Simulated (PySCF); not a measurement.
Gas-phase reaction: 4 Si(OH)₃OCH₃ → 4 Si(OH)₄ + C₄H₈ (1-butene)

Method: PySCF energies (xtb for GFN2) plus ideal-gas RRHO corrections (1 bar). † marks an energy on the PBE0/def2-TZVP geometry and frequencies; other levels use their own. CCSD(T) freezes the core. 6-31G* has spherical d functions here. All species are closed-shell singlets. B3LYP is the form with VWN-RPA correlation. Si(OH)₃OCH₃: computed as isolated molecules; such fragments, hydroxides, amides, oligomers or adducts are transient or little studied in the gas. CCSD(T) isn't extrapolated to the basis-set limit.

```json
[
 {"level": "B3LYP/def2-TZVP†", "ΔH°(298 K), kJ": "(withheld)"},
 {"level": "BLYP/def2-TZVP†", "ΔH°(298 K), kJ": "-131"},
 {"level": "CCSD(T)/def2-SVP†", "ΔH°(298 K), kJ": "(withheld)"},
 {"level": "GFN2-xTB", "ΔH°(298 K), kJ": "(withheld)"},
 {"level": "HF/6-31G*", "ΔH°(298 K), kJ": "(withheld)"},
 {"level": "HF/def2-TZVP†", "ΔH°(298 K), kJ": "-114"},
 {"level": "PBE/def2-TZVP†", "ΔH°(298 K), kJ": "-127"},
 {"level": "LDA/def2-TZVP†", "ΔH°(298 K), kJ": "-101"},
 {"level": "ωB97M-V/def2-TZVP†", "ΔH°(298 K), kJ": "-120"}
]
```

Q: Complete the blanks.

A: 
- B3LYP/def2-TZVP†, ΔH°(298 K), kJ: -124
- CCSD(T)/def2-SVP†, ΔH°(298 K), kJ: -101
- GFN2-xTB, ΔH°(298 K), kJ: 19
- HF/6-31G*, ΔH°(298 K), kJ: -47
